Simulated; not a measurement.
Isolated molecules relaxed with PBE0-D4/def2-TZVP; ΔE leaves out vibrations. CCSD(T)/CBS is the MP2 limit (def2-TZVPP, def2-QZVPP) plus CCSD(T) − MP2 in def2-TZVPP, frozen cores. This one scheme is used for every species. DFT in def2-TZVPP. B3LYP here is the variant with VWN-RPA as its local correlation; programs differ in this. HSE06 is defined as in plane-wave codes. def2 core potentials past Kr. For Sb outer-core shells are correlated without core-valence functions, which leaves a few kJ/mol of doubt a bond. Each species was taken in one conformer, which may not be the lowest.

Consider the formal exchange of groups at the Al–C bond: `C[CH2][AlH][CH3]` + `[SiH3][SbH2]` → `[CH3][AlH][SiH2][SbH2]` + `CC`.

`C[CH2][AlH][CH3]`:

```xyz
13

C     1.192    0.743    1.113
C     0.129   -0.335    1.317
Al   -0.953   -0.821   -0.246
C    -0.711    0.019   -1.994
H     1.922    0.452    0.353
H     0.751    1.686    0.779
H     1.750    0.956    2.030
H     0.590   -1.258    1.696
H    -0.565   -0.040    2.117
H    -2.074   -1.945   -0.077
H     0.086    0.766   -2.011
H    -1.636    0.509   -2.320
H    -0.483   -0.732   -2.758
```

`[SiH3][SbH2]`:

```xyz
7

Si   -0.513   -0.188   -0.779
Sb    0.878    1.135    0.936
H     0.169   -0.121   -2.099
H    -1.849    0.453   -0.904
H    -0.692   -1.613   -0.399
H     2.027   -0.127    1.020
H    -0.019    0.462    2.225
```

`[CH3][AlH][SiH2][SbH2]`:

```xyz
12

C    -0.492    1.700   -0.921
Al   -1.028    0.127    0.110
Si    0.123   -1.970   -0.209
Sb    1.444   -0.898    1.789
H    -0.561    2.615   -0.327
H     0.529    1.612   -1.298
H    -1.153    1.821   -1.786
H    -2.263    0.071    1.109
H    -0.374   -3.275    0.303
H     1.153   -2.213   -1.254
H     0.242    0.391    1.793
H     2.380    0.019    0.691
```

`CC`:

```xyz
8

C     0.504    0.538   -0.181
C    -0.504   -0.538    0.181
H     0.214    1.510    0.227
H     1.497    0.302    0.209
H     0.596    0.652   -1.264
H    -0.214   -1.510   -0.227
H    -1.497   -0.302   -0.209
H    -0.596   -0.652    1.264
```

```
             level  ΔE (kcal/mol)  difference from CCSD(T)/CBS
       LDA (SPW92)          -15.3                         -4.0
         revPBE-D4          -14.1                         -2.8
           BLYP-D4          -10.3                          1.0
         r2SCAN-D4          -12.5                         -1.2
            B97M-V          -12.0                         -0.7
           PBE0-D4          -13.7                         -2.4
          B3LYP-D4           -9.9                          1.4
        r2SCANh-D4          -12.3                         -1.0
        r2SCAN0-D4          -12.0                         -0.7
          HSE06-D4          -13.8                         -2.5
          BHLYP-D4           -9.2                          2.1
      CAM-B3LYP-D4           -7.9                          3.4
           ωB97X-V           -9.2                          2.1
           ωB97M-V           -9.2                          2.1
            B2PLYP           -8.9                          2.4
          PBE-QIDH          -11.8                         -0.5
               PBE          -13.7                         -2.4
            revPBE          -12.7                         -1.4
              BLYP           -8.4                          2.9
            r2SCAN          -12.3                         -1.0
              PBE0          -12.7                         -1.4
             B3LYP           -8.3                          3.0
           r2SCANh          -12.1                         -0.8
           r2SCAN0          -11.7                         -0.4
             HSE06          -12.8                         -1.5
           LC-ωPBE           -9.7                          1.6
RPA@PBE/def2-TZVPP           -9.9                          1.4
       HF/def2-SVP           -3.8                          7.5
      MP2/def2-SVP           -9.0                          2.3
     CCSD/def2-SVP           -8.9                          2.4
  CCSD(T)/def2-SVP           -9.9                          1.4
     HF/def2-TZVPP           -3.8                          7.5
    MP2/def2-TZVPP          -10.2                          1.1
SCS-MP2/def2-TZVPP           -8.7                          2.6
   CCSD/def2-TZVPP           -9.3                          2.0
     HF/def2-QZVPP           -3.6                          7.7
    MP2/def2-QZVPP          -10.5                          0.8
SCS-MP2/def2-QZVPP           -8.9                          2.4
     MP2/CBS(def2)          -10.8                          0.5
    CCSD/CBS(def2)           -9.9                          1.4
       CCSD(T)/CBS          -11.3                            0
```

Largest T1 diagnostic among the species: 0.014.

Leaving LDA and LC-ωPBE aside and taking each functional with its dispersion term where it has one, the values, not all of them listed here, spread over 6.9 kcal/mol, from PBE-D4 to CAM-B3LYP-D4. LDA lies −1.5 kcal/mol from PBE without D4. In def2-TZVPP, CCSD(T) changes the Hartree–Fock value by −6.9 kcal/mol (the triples alone add −1.4 kcal/mol) and MP2 changes it by −6.5 kcal/mol.

CCSD(T)/CBS has its own doubt, a few kJ/mol and more with outer-core shells, so smaller differences from it don't rank the levels.

Wall times of runs on species here (7 to 13 atoms): BLYP-D4/def2-TZVPP single point (4 runs), 0.6 to 2.9 s each on 2 to 4 threads; BHLYP-D4/def2-TZVPP single point (4 runs), 0.65 to 4.6 s each on 2 to 4 threads; r2SCAN0-D4/def2-TZVPP single point (4 runs), 0.95 to 7 s each on 2 to 4 threads; r2SCANh-D4/def2-TZVPP single point (4 runs), 1.1 to 8 s each on 2 to 4 threads; PBE0-D4/def2-TZVP relaxation (4 runs), 2.7 to 34 s each on 2 to 4 threads; CCSD(T)/def2-QZVPP single point (2 runs), 6.5 s to 4.8 min each on 2 threads, plus one NVIDIA H100 GPU for one of the runs. They ran on Arm Neoverse V1 or Intel Xeon at 2.8 GHz (where recorded). Some hosts and some GPUs were shared, and the program was a development build.
